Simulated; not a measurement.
Consider the redistribution: `[CH3][Cd][O]C(C)(C)C` + `[Cu][Br]` → `[CH3][Cd][Br]` + `CC(C)(C)[O][Cu]`.

Calculated with an electronic-structure code (gas phase, PBE0-D4/def2-TZVP geometries, no zero-point term in ΔE). CCSD(T)/CBS adds triple-zeta CCSD(T) − MP2 to the extrapolated MP2 energy (def2 sets, frozen cores). Elements past krypton have def2 core potentials. For Br, Cd outer-core shells are correlated without core-valence functions, which leaves a few kJ/mol of doubt a bond. Scalar relativity is left out up to krypton. Each species was taken in one conformer, which may not be the lowest.

```tsv
species	MP2/def2-QZVPP energy (Eh)
`[CH3][Cd][O]C(C)(C)C`	-440.17821
`[Cu][Br]`	-4212.61712
`[CH3][Cd][Br]`	-2780.60626
`CC(C)(C)[O][Cu]`	-1872.18256
```

Work out ΔE.

ΔE = (-2780.60626) + (-1872.18256) − (-440.17821) − (-4212.61712) = 0.00651 Eh = +0.18 eV. CCSD(T)/CBS gives +0.18 eV.

Largest T1 diagnostic among the species: 0.029, so the coupled-cluster value is less sure than usual.

From r2SCAN to r2SCAN0 (25 % exact exchange), in def2-TZVPP and without D4, ΔE moves by +0.12 eV. Leaving LDA and LC-ωPBE aside and taking each functional with its dispersion term where it has one, the values, not all of them listed here, spread over 0.22 eV, from BLYP-D4 to BHLYP-D4.

Wall-clock times of runs on species here: CCSD(T)/def2-TZVPP single point (2 runs), 35 to 50 s each. They ran on 2 threads of AMD EPYC 7R13 (where recorded), plus one NVIDIA H100 GPU for one of the runs. Some shared hosts and GPUs; development build.
